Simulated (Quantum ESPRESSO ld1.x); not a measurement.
The numbers below are computed, except where a source is named.
The neptunium ion Np52+, configuration [Kr] 4d5.

Code: ld1.x of Quantum ESPRESSO 7.5. Model: Dirac Kohn-Sham, LDA (Slater exchange, Perdew-Zunger correlation), spin-unpolarised, spherical densities, point nucleus; open shells are shared between the two j in proportion to 2j + 1.

Energy parts (eV):
total: -731677
kinetic: 915338
electron-nucleus: -1783502
Hartree: 146339
exchange-correlation: -9853

Orbitals (lengths in bohr, moments of r in powers of bohr; r(90%) holds 90 % of the orbital's charge):
orbital  occ.  eigenvalue (eV)  r(90%)      <r^2>      <r>
1s1/2       2          -121553  0.0249  0.0002537  0.01343
2s1/2       2         -24985.9  0.0880   0.003728  0.05555
2p1/2       2         -24199.4  0.0762   0.002564  0.04493
2p3/2       4         -20158.5  0.0899   0.003724  0.05528
3s1/2       2         -8265.96   0.211    0.02368   0.1434
3p1/2       2         -7917.31   0.203    0.02121   0.1345
3p3/2       4         -6960.44   0.228    0.02694   0.1523
3d3/2       4         -6423.80   0.203    0.02009   0.1311
3d5/2       6         -6229.43   0.210    0.02159   0.1363
4s1/2       2         -3774.86   0.413    0.09554   0.2910
4p1/2       2         -3619.56   0.411    0.09319   0.2862
4p3/2       4         -3308.38   0.447     0.1112   0.3131
4d3/2       2         -3072.21   0.438     0.1033   0.3001
4d5/2       3         -3009.11   0.447     0.1081   0.3073
5s1/2       0         -2145.03   0.696     0.2809   0.5009
5p1/2       0         -2070.09   0.701     0.2825   0.5012
5p3/2       0         -1935.48   0.748     0.3232   0.5364

The highest occupied level is 4d5/2 at -3009.1 eV. For comparison, the ionisation energy in NIST's Atomic Spectra Database is 3041 eV (theoretical). In exact Kohn-Sham theory the highest level is minus the ionisation energy; the functional's error, spin-orbit coupling or QED terms that a run lacks, the filling of open shells and the uncertainty of a tabulated value can all part the two. The density falls to 0.001 e/bohr^3 at r = 0.85 bohr.

Beside tabulated values, note that spin-unpolarised runs miss the spin-polarisation part of the exchange energy of open shells.

The calculation behind this took 1.3 s of wall time on one thread (processor not recorded).
